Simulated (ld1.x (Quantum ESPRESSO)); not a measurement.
**Logarithmic derivatives: Th, PAW**

| Property | Result |
| --- | --- |
| Element | Th (Z = 90) |
| Generator | ld1.x (Quantum ESPRESSO) 7.5 |
| Type | PAW |
| Functional | BP86 |
| Relativity | fully relativistic |
| Frozen core | [Xe] 4f14 5d10 |
| Valence charge | 12 |
| Reference configuration | 5f0 6s2 6p6 6d2.5 7s1.5 7p0 |
| Partial waves | 6s (bound): rcut 2.50, rcutus 2.75 bohr; 7s (bound): rcut 2.50, rcutus 2.75 bohr; 6p (bound): rcut 2.40, rcutus 2.90 bohr; 7p (bound, empty): rcut 2.40, rcutus 2.90 bohr; 6d (bound): rcut 2.90, rcutus 3.85 bohr; 6d channel at 1.65 Ry: rcut 2.90, rcutus 3.85 bohr; 5f (bound, empty): rcut 1.25, rcutus 1.55 bohr; 5f channel at 2.35 Ry: rcut 1.25, rcutus 1.55 bohr |
| Local potential | all-electron potential smoothed inside 2.55 bohr (lloc = -1) |
| Core correction | a·sin(br)/r model core, default radius (ld1.x builds one for every PAW set, though the input has nlcc=.false.) |
| Augmentation charge | PSQ, radius 0.95 bohr |

Open shells are filled in proportion to 2j + 1 (rel_dist='average').

The phase is arctan(r·u′/u) with u = r·R(r), unwrapped; energies in Ry, scanned from -5 to 5 Ry. A pole is an energy at which the radial function vanishes at the test radius. The pseudo phase is shifted by a multiple of π to meet the all-electron one at the reference energy, and phase errors are pseudo minus all-electron; the curves can meet again beyond the range given. Levels narrower than the energy grid can be missing from the lists of poles.

Q: For each channel, where are the poles, and over which energies does the pseudopotential scatter like the atom?

A:

| channel | radius (bohr) | reference energy (Ry) | poles, all-electron | poles, pseudo | unbroken range about the reference energy with phases within 0.05 rad | phase error 1 Ry above the reference energy (rad) |
| --- | --- | --- | --- | --- | --- | --- |
| s | 4.18 | -0.32 | 0.41, 4.12 | 0.41, 4.07 | the whole range | -0.001 |
| p1/2 | 4.18 | -0.13 | -2.10, 1.02, 4.89 | -2.10, 1.00, 4.89 | -2.1 to 2.3 | -0.003 |
| p3/2 | 4.18 | -0.08 | -1.51, 1.41 | -1.51, 1.41 | below 2.9 | -0.002 |
| d3/2 | 4.18 | -0.24 | 0.01, 2.73 | 0.01, 2.66 | below 3.3 | -0.009 |
| d5/2 | 4.18 | -0.20 | 0.08, 2.85 | 0.08, 2.75 | below 3.3 | -0.007 |
| f5/2 | 4.18 | -0.27 | -0.24, 1.85 | -0.24, 1.85 | the whole range | +0.001 |
| f7/2 | 4.18 | -0.22 | -0.19, 1.88 | -0.19, 1.88 | the whole range | +0.001 |

The ghost test of this file was not conclusive.

Phases in the s channel:

| E (Ry) | all-electron | pseudo |
| --- | --- | --- |
| -5.00 | 1.458 | 1.458 |
| -4.74 | 1.454 | 1.454 |
| -4.48 | 1.450 | 1.450 |
| -4.22 | 1.446 | 1.446 |
| -3.96 | 1.441 | 1.441 |
| -3.70 | 1.435 | 1.435 |
| -3.44 | 1.425 | 1.425 |
| -3.18 | 1.427 | 1.427 |
| -2.92 | 1.417 | 1.417 |
| -2.66 | 1.407 | 1.407 |
| -2.40 | 1.395 | 1.395 |
| -2.14 | 1.380 | 1.380 |
| -1.88 | 1.361 | 1.361 |
| -1.62 | 1.336 | 1.336 |
| -1.36 | 1.298 | 1.298 |
| -1.10 | 1.236 | 1.236 |
| -0.84 | 1.111 | 1.111 |
| -0.58 | 0.730 | 0.729 |
| -0.32 | -0.656 | -0.659 |
| -0.06 | -1.315 | -1.316 |
| 0.20 | -1.495 | -1.496 |
| 0.46 | -1.583 | -1.584 |
| 0.72 | -1.645 | -1.646 |
| 0.98 | -1.702 | -1.703 |
| 1.24 | -1.771 | -1.772 |
| 1.50 | -1.878 | -1.881 |
| 1.76 | -2.115 | -2.124 |
| 2.02 | -2.937 | -2.972 |
| 2.28 | -4.066 | -4.083 |
| 2.54 | -4.399 | -4.406 |
| 2.80 | -4.525 | -4.529 |
| 3.06 | -4.592 | -4.595 |
| 3.32 | -4.635 | -4.637 |
| 3.58 | -4.665 | -4.668 |
| 3.84 | -4.690 | -4.693 |
| 4.10 | -4.711 | -4.715 |
| 4.36 | -4.730 | -4.735 |
| 4.62 | -4.749 | -4.756 |
| 4.88 | -4.769 | -4.780 |

Timing: the run behind this took 6.2 s of wall time on one thread (processor not recorded).
